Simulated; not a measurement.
C2H7SSb can be A, `[CH3][SbH][CH2]S`, or B, `C[CH](S)[SbH2]`.

Calculated with an electronic-structure code (gas phase, PBE0-D4/def2-TZVP geometries, no zero-point term in ΔE). CCSD(T)/CBS is the MP2 limit (def2-TZVPP, def2-QZVPP) plus CCSD(T) − MP2 in def2-TZVPP, frozen cores. Functionals use def2-TZVPP. B3LYP here is the variant with VWN-RPA as its local correlation; programs differ in this. def2 core potentials past Kr. For Sb outer-core shells are correlated without core-valence functions, which leaves a few kJ/mol of doubt a bond. Each species was taken in one conformer, which may not be the lowest.

(1) Which is lower in electronic energy at CCSD(T)/CBS, and by how much? (Estimate.)

(2) Give E(B) − E(A) in kJ/mol with ωB97M-V, B2PLYP, B3LYP, PBE0-D4, PBE-D4, CCSD/def2-TZVPP, HF/def2-TZVPP. (Best estimate.)

Largest T1 diagnostic: 0.012.

## Answers

(1) The calculation gave: A, by 24.9 kJ/mol.

(2) The program gave: ωB97M-V 21.9, B2PLYP 24.1, B3LYP 24.8, PBE0-D4 21.7, PBE-D4 22.7, CCSD/def2-TZVPP 20.8, HF/def2-TZVPP 20.4. None reverses the order clearly.

Wall times of runs on species here (11 atoms): PBE-D4/def2-TZVPP single point (2 runs), 2.4 to 2.9 s each; CCSD(T)/def2-TZVPP single point (2 runs), 3 to 3.2 min each. They ran on 4 threads of Arm Neoverse V2. The hosts were shared, so the times are rough. The program was a development build.
